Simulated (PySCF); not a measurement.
**Atomic charges by several schemes**

C4H5N2O (charge +1).
Structure used (GFN2-xTB), in Å, numbered top down from 1:
```xyz
12
C4H5N2O angstrom
O      2.646    0.966   -0.125
C      2.032   -0.030    0.005
N      0.591   -0.027    0.002
C     -0.240   -1.110    0.143
C     -1.516   -0.646    0.080
N     -1.438    0.708   -0.097
C     -0.168    1.069   -0.143
H      2.426   -1.045    0.140
H      0.126   -2.109    0.274
H     -2.447   -1.173    0.147
H     -2.233    1.333   -0.180
H      0.222    2.063   -0.273
```

Density: PBE0/pcSseg-1 (PySCF); schemes: Mulliken, IAO, Hirshfeld and ESP-fitted. The structure is a single GFN2-xTB conformer in the gas phase; no vibrational or solvent corrections.

Which atoms carry the highest charge in the Mulliken, IAO, Hirshfeld and ESP-fitted schemes?

The schemes don't all agree: Mulliken C2 (+0.498); IAO C2 (+0.349); Hirshfeld C2 (+0.220); ESP-fitted H11 (+0.397).

At which atom do the 4 schemes differ most?

At N3: from -0.598 (Mulliken) to +0.180 e (ESP-fitted), 0.778 e apart.

For which atoms does the sign change between the 4 schemes (beyond +0.03 e in one, beyond −0.03 e in another)?

N3, C4 and C5. Atomic charges aren't observables, and each scheme defines them in its own way.

What partial charge does each atom carry?

In e:

| atom | environment | Mulliken | IAO | Hirshfeld | ESP-fitted |
| --- | --- | --- | --- | --- | --- |
| O1 | carbonyl oxygen | -0.271 | -0.302 | -0.141 | -0.321 |
| C2 | carbonyl carbon | +0.498 | +0.349 | +0.220 | +0.366 |
| N3 | three-coordinate ring nitrogen | -0.598 | -0.074 | +0.027 | +0.180 |
| C4 | aromatic CH next to a ring nitrogen | +0.151 | -0.071 | +0.034 | -0.308 |
| C5 | aromatic CH next to a ring nitrogen | +0.125 | -0.060 | +0.042 | 0.000 |
| N6 | ring nitrogen | -0.350 | -0.153 | +0.015 | -0.223 |
| C7 | aromatic CH next to a ring nitrogen | +0.478 | +0.112 | +0.145 | +0.074 |
| H8 | formyl hydrogen | +0.152 | +0.167 | +0.103 | +0.125 |
| H9 | aromatic hydrogen | +0.176 | +0.219 | +0.108 | +0.271 |
| H10 | aromatic hydrogen | +0.178 | +0.224 | +0.112 | +0.226 |
| H11 | N–H hydrogen | +0.258 | +0.348 | +0.214 | +0.397 |
| H12 | aromatic hydrogen | +0.204 | +0.241 | +0.122 | +0.212 |

Mean size of the charges over all atoms: Mulliken 0.287 e, ESP-fitted 0.225 e, IAO 0.193 e, Hirshfeld 0.107 e. Each set sums to the total charge, 1, to within 0.001 e. The Mulliken scheme counts on each atom the diagonal of the density matrix times the overlap matrix over that atom's basis functions. The ESP scheme fits charges at the nuclei, held to the total charge, to the electrostatic potential on points at 1.4 to 2.0 times the van der Waals radii.

How closely do the schemes follow one another over all atoms?

Correlation coefficient and root-mean-square difference: IAO with Hirshfeld 0.94, 0.117 e; IAO with ESP-fitted 0.89, 0.108 e; Hirshfeld with ESP-fitted 0.83, 0.168 e; Mulliken with Hirshfeld 0.73, 0.253 e; Mulliken with IAO 0.72, 0.218 e; Mulliken with ESP-fitted 0.44, 0.298 e.

How many electrons does the Hirshfeld scheme count on O1?

Z − q = 8 − (-0.141) = 8.141.

The PBE0/pcSseg-1 NMR shielding run behind this (12 atoms in its input) took 13 s on one thread (processor not recorded).
